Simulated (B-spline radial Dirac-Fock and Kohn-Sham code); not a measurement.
# How the binding energies of Ac⁸⁴⁺ add up

System: the Ac⁸⁴⁺ ion, [He] 2s2 2p1; nuclear rms radius 5.6697 fm (A = 227).

The run's input, task.json:

```json
{"items": [{
  "Z": 89,
  "q": 84,
  "cfg": [[1, 0, 2], [2, 0, 2], [2, 1, 1]],
  "A": 227,
  "rrms": 5.6697,
  "do": ["binding"]
}]}
```

Command: `python xray_run.py task.json out`

Method: multi-electron Dirac-Fock with separately optimised hole states, Breit and Lamb-shift corrections added in first order. Computed with an atomic code on a B-spline grid. Electron correlation is not included. Energies are counted from the vacuum level.

All terms are in eV, carry their sign (relaxation lowers the binding energy) and add up to the binding energy; ⟨r⟩ is the mean radius of the orbital in the initial state.

| subshell | −ε (Koopmans) | relaxation | Breit | self-energy | vacuum polarisation | binding energy | ⟨r⟩ (bohr) |
| --- | --- | --- | --- | --- | --- | --- | --- |
| K | 118654.9 | -10.33 | -338.48 | -302.52 | 71.92 | 118075.5 | 0.014 |
| L1 | 29526.8 | -0.86 | -39.61 | -52.29 | 11.83 | 29445.9 | 0.057 |
| L2,3 | 26879.4 | -0.86 | -36.69 | -5.83 | 0.37 | 26836.4 | 0.055 |

For the deepest level, K (1s), the Breit terms make up -0.287 % of the binding energy, QED -0.195 % and orbital relaxation -0.009 %.

Going to the tabulated ground configuration of the next ion removes an electron from L2,3 (2p), computed at 26836.4 eV. NIST lists 29160 ± 200 eV as the ionisation energy of this species (theoretical), +2323.58 eV from the computed value. Where a p, d or f shell is open in either ion the computed value averages over both j values and all terms, while the table refers to the lowest levels; that difference holds spin-orbit splitting (largest in heavy or highly charged ions), term energies where several electrons share open shells, and correlation, and it can reach 10 % or more.
